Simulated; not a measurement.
Program: an electronic-structure code.

Input:

```yaml
crystal:
  periodic: [false, false, false]
  atoms:
    - { symbol: Si, position_ang: [-0.09047, -0.013604, 0.112481] }
    - { symbol: "N", position_ang: [0.02637, -0.100055, 1.82645] }
    - { symbol: H, position_ang: [-0.820024, 0.055822, 2.381267] }
    - { symbol: H, position_ang: [0.840348, 0.327929, 2.274861] }
    - { symbol: Cl, position_ang: [1.858273, -0.135363, -0.582297] }
    - { symbol: Cl, position_ang: [-0.937057, 1.714102, -0.648935] }
    - { symbol: O, position_ang: [-1.063401, -1.21958, -0.484989] }
    - { symbol: H, position_ang: [-0.845838, -2.098551, -0.123937] }
basis:
  gaussian: { orbitals: def2-SVP }
hamiltonian:
  xc: pbe
  dispersion: d4
md:
  timestep: -0.5
  n_steps: 25
  ensemble: nvt_langevin
  temperature: 700.0
  initial_velocities: maxwell_boltzmann
  seed: 890253
  friction: 0.02
```

Run as:

```bash
$ dft run input.yaml --threads 2 --pin off --max-ram 3072MiB --backend cpu --events-out ev --progress --plain --runs-dir out
```

Task: Does this input run?

Result: The input was rejected before any iteration.

```
Error: invalid value for `md.timestep`: must be finite and > 0; got -0.5 fs
```

The PBE-D4/def2-SVP dynamics run behind this (8 atoms in its input) lasted 0.03 s of wall time on 2 threads of Arm Neoverse V1. The host was shared, and the program was a development build.
